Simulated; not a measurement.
Excited configurations of No: one electron is placed in a higher orbital outside [Rn] 5f14 7s1. The ground configuration is [Rn] 5f14 7s2. Calculated with a radial shooting solver on a logarithmic mesh with Libxc functionals: Dirac Kohn-Sham, PBE, spin-unpolarised, spherical densities, point nucleus; open shells are shared between the two j in proportion to 2j + 1. Excitation = E - E(ground); binding = E(ion) - E, where the ion is the core of charge +1; n* = 1/sqrt(2 binding) in atomic units, and the quantum defect is n - n*.

outer orbital  excitation (eV)  binding (eV)     n*  quantum defect
6d                       3.844         3.069  2.106           3.894
6f                       5.992         0.921  3.844           2.156
7p                       3.463         3.450  1.986           5.014
7d                       5.498         1.414  3.101           3.899
7f                       6.271         0.641  4.606           2.394

The Delta-SCF ionisation energy is 6.913 eV (NIST Atomic Spectra Database: 6.626 eV, measured). Self-interaction in the functional shifts the binding energies and quantum defects, so they are the method's values and not measured ones. Spin polarisation and multiplet splitting are left out, so open shells lie too high by an amount that depends on their filling.

Beside tabulated values, note that spin-unpolarised runs miss the spin-polarisation part of the exchange energy of open shells.

Time and hardware: 7 timed runs behind this took 0.25 to 0.36 s of wall time each (median 0.29 s), on one thread (processor not recorded).
